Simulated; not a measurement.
The numbers below are computed, except where a source is named.
All-electron atom: Hs I in [Rn] 5f14 6d6 7s2 (the NIST ground configuration). Code: a radial shooting solver on a logarithmic mesh with Libxc functionals. Model: Dirac Kohn-Sham, LDA (Slater exchange, VWN5 correlation), spin-unpolarised, spherical densities, finite nucleus; open shells fill j = l - 1/2 first; Fermi nuclear charge, rms radius 5.97 fm (estimated from 0.836 A^(1/3) + 0.57 fm).

Radial electron density D(r) = 4 pi r^2 rho(r):

r (bohr)  D(r) (e/bohr)
0.001635          94.49
0.002233          122.6
0.003051          151.5
0.004168          175.8
0.00574           188.5
0.007842          184.2
0.01071           168.5
0.01464           159.8
0.02              177.0
0.02754           209.9
0.03762           212.3
0.05139           183.2
0.07021           191.8
0.09669           218.7
0.1321            171.3
0.1805            153.7
0.2465            163.5
0.3368            93.63
0.4638            66.27
0.6337            59.82
0.8657            35.22
1.183             18.62
1.616             8.983
2.225             4.129
3.04              1.743
4.153            0.4840
5.673           0.06883
7.751          0.004134

D(r) has 5 maxima, at r = 0.00617, 0.0328, 0.0944, 0.224, 0.515 bohr, and minima at 0.0143, 0.0575, 0.163, 0.449 bohr, inside which lie 2.21, 10.61, 30.30, 63.82 electrons.

Cost: the calculation behind this took 0.21 s (wall time) on one thread (processor not recorded).
